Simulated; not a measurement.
Born–Oppenheimer molecular dynamics of AlFH₃NSi (7 atoms, charge 0, multiplicity 1). It starts at the highest image of a converged band. Of that band: Neighbouring images differ by up to 1.3 eV, so the band resolves the path poorly. A vibrational analysis at the climbing image gives one clearly imaginary mode, 1487i cm⁻¹: a first-order saddle point.

Level of theory: RKS PBE0/def2-SVP.

* ensemble: NVE (velocity Verlet)
* time step: 0.5 fs
* steps asked: 200
* starting velocities drawn for: 300 K
* seed: 11072

Frames 5 fs apart, positions in Å, forces in eV/Å.

Velocities at 0.0 fs (Å/ps):

```
F 3.55 -0.70 -3.18
Si -2.05 0.05 1.71
N -4.40 0.51 0.88
Al 1.60 0.67 0.02
H -22.57 -12.49 25.55
H 26.62 10.80 -19.33
H 4.32 -11.51 -6.62
```

```xyz
7
Properties=species:S:1:pos:R:3:forces:R:3 time_fs=0.0 energy_less_start_eV=0.000 T=300
F -1.668 -1.639 0.424 0.00 0.00 0.00
Si -0.658 -1.059 -0.742 0.00 0.00 0.00
N 0.814 0.042 0.269 0.01 0.00 0.01
Al -0.285 1.263 -0.360 -0.01 0.00 -0.01
H 0.895 -1.164 -0.543 0.00 0.00 0.00
H 1.498 -0.291 0.940 0.00 -0.01 -0.01
H -0.534 2.781 -0.033 0.00 0.00 0.00
7
Properties=species:S:1:pos:R:3:forces:R:3 time_fs=5.0 energy_less_start_eV=0.060 T=208
F -1.652 -1.643 0.410 -0.64 -0.32 0.64
Si -0.668 -1.058 -0.734 0.28 0.34 -0.52
N 0.794 0.045 0.276 0.30 0.46 0.32
Al -0.277 1.265 -0.361 0.02 -0.46 -0.06
H 0.811 -1.245 -0.432 0.40 -0.43 -0.41
H 1.602 -0.232 0.828 -0.24 -0.07 0.01
H -0.518 2.756 -0.062 -0.10 0.49 0.02
7
Properties=species:S:1:pos:R:3:forces:R:3 time_fs=10.0 energy_less_start_eV=-0.051 T=381
F -1.643 -1.651 0.403 -0.91 -0.53 0.81
Si -0.675 -1.055 -0.730 1.91 0.57 -0.03
N 0.778 0.057 0.287 -0.15 1.07 0.17
Al -0.269 1.264 -0.361 0.08 0.38 0.22
H 0.789 -1.429 -0.424 -0.56 -0.92 -1.03
H 1.660 -0.194 0.721 -0.27 -0.27 0.09
H -0.523 2.815 -0.093 -0.09 -0.29 -0.24
7
Properties=species:S:1:pos:R:3:forces:R:3 time_fs=15.0 energy_less_start_eV=-0.932 T=1742
F -1.646 -1.666 0.405 -0.56 -0.45 0.25
Si -0.666 -1.046 -0.725 2.87 0.84 1.43
N 0.758 0.085 0.300 -0.89 0.01 -0.57
Al -0.260 1.266 -0.360 -0.11 0.92 0.07
H 0.649 -1.824 -0.652 -0.97 -0.71 -1.07
H 1.658 -0.220 0.641 -0.17 -0.35 0.21
H -0.553 2.824 -0.177 -0.17 -0.27 -0.31
7
Properties=species:S:1:pos:R:3:forces:R:3 time_fs=20.0 energy_less_start_eV=-1.590 T=2758
F -1.655 -1.686 0.411 0.16 0.02 -0.32
Si -0.633 -1.032 -0.709 2.20 -0.30 1.48
N 0.728 0.110 0.305 0.37 -3.03 -0.53
Al -0.253 1.277 -0.358 -1.29 1.14 -0.95
H 0.274 -2.338 -1.111 -1.07 1.59 0.08
H 1.601 -0.314 0.606 -0.28 0.20 0.37
H -0.619 2.784 -0.330 -0.09 0.39 -0.12
7
Properties=species:S:1:pos:R:3:forces:R:3 time_fs=25.0 energy_less_start_eV=-1.389 T=2449
F -1.662 -1.706 0.413 0.89 0.43 -0.52
Si -0.583 -1.019 -0.682 -0.45 -0.66 0.53
N 0.700 0.086 0.300 0.41 -3.64 -0.58
Al -0.257 1.297 -0.365 -1.84 1.13 -1.46
H -0.319 -2.511 -1.554 0.30 2.39 1.18
H 1.512 -0.378 0.669 0.40 0.30 0.71
H -0.701 2.812 -0.512 0.29 0.04 0.14
7
Properties=species:S:1:pos:R:3:forces:R:3 time_fs=30.0 energy_less_start_eV=-1.547 T=2692
F -1.658 -1.720 0.409 1.23 0.50 -0.37
Si -0.537 -1.011 -0.649 -2.62 0.81 0.45
N 0.681 0.002 0.287 1.00 -2.31 0.07
Al -0.277 1.327 -0.385 -1.23 -0.25 -1.24
H -0.844 -2.154 -1.742 1.55 0.89 0.83
H 1.464 -0.353 0.867 -0.47 0.49 -0.17
H -0.717 2.855 -0.658 0.55 -0.14 0.44
7
Properties=species:S:1:pos:R:3:forces:R:3 time_fs=35.0 energy_less_start_eV=-1.138 T=2062
F -1.639 -1.729 0.400 1.13 0.17 -0.22
Si -0.511 -0.995 -0.611 -3.14 2.38 1.65
N 0.678 -0.118 0.274 0.70 1.20 0.46
Al -0.307 1.354 -0.415 -0.32 -1.94 -0.70
H -1.043 -1.616 -1.786 1.05 -1.49 -1.31
H 1.346 -0.249 1.044 0.06 -0.64 -0.42
H -0.608 2.879 -0.704 0.52 0.31 0.54
7
Properties=species:S:1:pos:R:3:forces:R:3 time_fs=40.0 energy_less_start_eV=-0.987 T=1827
F -1.606 -1.736 0.388 0.44 -0.38 -0.21
Si -0.514 -0.962 -0.563 -3.97 0.86 -1.71
N 0.688 -0.220 0.270 1.26 2.77 0.82
Al -0.341 1.365 -0.451 0.08 -1.36 -0.19
H -0.954 -1.354 -2.010 1.25 -1.02 1.00
H 1.233 -0.273 1.125 0.44 -0.82 -0.25
H -0.374 2.959 -0.622 0.49 -0.06 0.54
7
Properties=species:S:1:pos:R:3:forces:R:3 time_fs=45.0 energy_less_start_eV=-1.346 T=2382
F -1.568 -1.747 0.374 -0.81 -1.03 0.29
Si -0.548 -0.920 -0.528 -1.40 0.21 -2.79
N 0.719 -0.277 0.278 0.62 2.46 0.51
Al -0.373 1.365 -0.489 1.08 0.29 0.68
H -0.597 -1.342 -2.049 0.29 -0.70 1.49
H 1.217 -0.478 1.143 0.27 -0.22 -0.38
H -0.033 3.011 -0.417 -0.05 -1.02 0.21
7
Properties=species:S:1:pos:R:3:forces:R:3 time_fs=50.0 energy_less_start_eV=-1.338 T=2369
F -1.540 -1.772 0.363 -1.68 -1.30 0.73
Si -0.593 -0.877 -0.514 1.95 -0.27 -1.08
N 0.757 -0.293 0.294 -1.35 1.98 -0.30
Al -0.396 1.367 -0.521 2.37 0.50 1.54
H -0.169 -1.506 -1.786 -0.68 -0.64 -0.25
H 1.264 -0.731 1.071 0.07 0.47 -0.39
H 0.293 2.847 -0.165 -0.67 -0.73 -0.26
7
Properties=species:S:1:pos:R:3:forces:R:3 time_fs=55.0 energy_less_start_eV=-0.695 T=1375
F -1.532 -1.811 0.361 -1.46 -0.56 0.52
Si -0.623 -0.837 -0.511 3.29 -2.78 -0.69
N 0.774 -0.273 0.306 -2.51 2.06 -0.92
Al -0.398 1.371 -0.540 2.51 -0.49 1.60
H 0.095 -1.794 -1.524 -1.46 0.46 -0.13
H 1.332 -0.887 0.910 0.04 0.60 -0.19
H 0.479 2.533 0.038 -0.41 0.71 -0.19
```

Of the whole run (100 fs, mean temperature of the second half 2014 K): The conserved energy stayed within 0.2 meV per atom of its start (net change 0.028 meV per atom), so the integration is sound. The system heated up, since it started high on the potential surface and ran downhill. A run of 0.1 ps of so small a system gives no equilibrium averages. The orbitals stay closed-shell, which can raise the energy where a bond breaks towards radicals; this wasn't checked here.

The run took 4.5 min on 1 thread of Intel(R) Xeon(R) 6975P-C (Granite Rapids), with other jobs on the host, peak memory 0.16 GiB.
